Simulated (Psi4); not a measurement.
# Nuclear repulsion and electron count by hand

System: CH₃S (SMILES [CH2]S), doublet, geometry from GFN2-xTB. Level: HF/pcseg-1 (Psi4 1.11). Sums are taken with unrounded values, so a last digit can differ.

Coordinates (Å):

```
atom         x         y         z
----  --------  --------  --------
C1     0.08134   1.12204  -0.12551
S2    -0.07292  -0.56204   0.13310
H3     0.80181  -0.95782  -0.79481
H4    -0.53277   1.73924   0.49787
H5     0.40959   1.47897  -1.07958
```

Work out the nuclear repulsion energy and the numbers of alpha and beta electrons.

In atomic units each pair adds Z_i Z_j / r_ij, with r in bohr (1 bohr = 0.529177 Å).
| pair | r (Å) | r (bohr) | Z_i Z_j | term (Eh) |
|---|---|---|---|---|
| C1-S2 | 1.7108 | 3.2329 | 96 | 29.6946 |
| C1-H3 | 2.3006 | 4.3475 | 6 | 1.3801 |
| C1-H4 | 1.0708 | 2.0236 | 6 | 2.9651 |
| C1-H5 | 1.0702 | 2.0225 | 6 | 2.9667 |
| S2-H3 | 1.3352 | 2.5232 | 16 | 6.3412 |
| S2-H4 | 2.3750 | 4.4880 | 16 | 3.5650 |
| S2-H5 | 2.4226 | 4.5781 | 16 | 3.4949 |
| H3-H4 | 3.2751 | 6.1890 | 1 | 0.1616 |
| H3-H5 | 2.4845 | 4.6951 | 1 | 0.2130 |
| H4-H5 | 1.8558 | 3.5070 | 1 | 0.2851 |
The sum is 51.0672 Eh; Psi4 gives 51.0672 Eh. The atomic numbers add up to 25, so at charge +0 there are 25 electrons; multiplicity 2 means 1 unpaired, so 13 alpha and 12 beta.
